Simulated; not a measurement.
Compare A (`CNC1C[SiH2]1`) with its isomer B (`C/N=C(\C)[SiH3]`).

Program: an electronic-structure code. Geometries: PBE0-D4/def2-TZVP. ΔE: electronic, gas phase. CCSD(T)/CBS is the MP2 limit (def2-TZVPP, def2-QZVPP) plus CCSD(T) − MP2 in def2-TZVPP, frozen cores. DFT in def2-TZVPP. B3LYP here is the variant with VWN-RPA as its local correlation; programs differ in this. One conformer a species, not always the lowest.

Which is lower in electronic energy at CCSD(T)/CBS, and by how much? (An estimate is asked.)

Computed: B, by 62.3 kJ/mol.

Give E(B) − E(A) in kJ/mol with B3LYP-D4, MP2/def2-TZVPP, HF/def2-TZVPP, r2SCAN-D4, ωB97M-V, CCSD/def2-TZVPP, B3LYP. (Best estimate.)

The program gave: B3LYP-D4 -72.2, MP2/def2-TZVPP -56.2, HF/def2-TZVPP -87.9, r2SCAN-D4 -56.8, ωB97M-V -56.9, CCSD/def2-TZVPP -65.6, B3LYP -71.9. None reverses the order clearly.

Largest T1 diagnostic: 0.012.

In def2-TZVPP, CCSD(T) changes the Hartree–Fock value by +21.7 kJ/mol (the triples alone add −0.5 kJ/mol) and MP2 changes it by +31.7 kJ/mol. From PBE to PBE0 (25 % exact exchange), in def2-TZVPP and without D4, E(B) − E(A) moves by +6.0 kJ/mol.

Wall-clock times of runs on species here (14 atoms): PBE0-D4/def2-TZVPP single point (2 runs), 3.5 to 3.8 s each; CCSD(T)/def2-TZVPP single point (2 runs), 4.8 min each. They ran on 4 threads of Arm Neoverse V1 (where recorded). Some hosts were shared, so the times are rough. The program was a development build.
